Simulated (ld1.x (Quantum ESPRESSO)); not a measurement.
## Cutoff test, vanadium, PAW

```
Element                 : vanadium (V)
Generator               : ld1.x (Quantum ESPRESSO) 7.5
Type                    : PAW
Functional              : PBE
Relativity              : scalar-relativistic
Frozen core             : [Ne]
Valence charge          : 13
Reference configuration : 3s2 3p6 3d3 4s1.5 4p0.5
Partial waves           : 3s (bound): rcut 1.80, rcutus 1.95 bohr; 4s (bound): rcut 1.80, rcutus 1.95 bohr; 3p (bound): rcut 1.45, rcutus 1.85 bohr; 4p (bound): rcut 1.45, rcutus 1.85 bohr; 3d (bound): rcut 2.00, rcutus 2.25 bohr; 3d channel at 0.55 Ry: rcut 2.00, rcutus 2.25 bohr
Local potential         : all-electron potential smoothed inside 1.75 bohr (lloc = -2)
Core correction         : Bessel-smoothed model core, default radius (core density twice the valence density)
Augmentation charge     : BESSEL, radius 1.60 bohr
```

The pseudo-atom Hamiltonian at the reference potential is diagonalised in spherical Bessel functions j_l(qr) that vanish at 20 bohr, with q² up to the cutoff. All-electron valence levels (Ry): 3s -5.2161, 4s -0.3778, 3p -3.2909, 4p -0.1316, 3d -0.4303.

How do the lowest levels (Ry) of each channel move with the cutoff, and are there ghosts?

```csv
cutoff (Ry),s #1,s #2,p #1,p #2,p #3,d #1,f #1,Σ f·Δε (mRy)
8,-5.1698,-0.2860,-2.9968,-0.0839,0.0403,-0.3373,0.0917,2297.9
12,-5.2107,-0.3134,-3.2171,-0.0953,0.0366,-0.4119,0.0917,623.9
21,-5.2157,-0.3683,-3.2880,-0.1067,0.0333,-0.4300,0.0917,46.5
30,-5.2160,-0.3773,-3.2904,-0.1229,0.0292,-0.4302,0.0917,8.7
45,-5.2161,-0.3777,-3.2909,-0.1312,0.0273,-0.4303,0.0917,0.8
55,-5.2161,-0.3778,-3.2909,-0.1314,0.0272,-0.4303,0.0917,0.5
400,-5.2161,-0.3778,-3.2909,-0.1316,0.0272,-0.4304,0.0917,0.0
```

Result: no extra level below or beside the all-electron valence levels (s, p, d, f tested); 10 mRy is reached at 30 Ry and 1 mRy at 45 Ry.

Test run stopped at test 4 of 7 (negative rho).

Time and hardware: the run behind this took 2.8 s of wall time on one thread (processor not recorded).
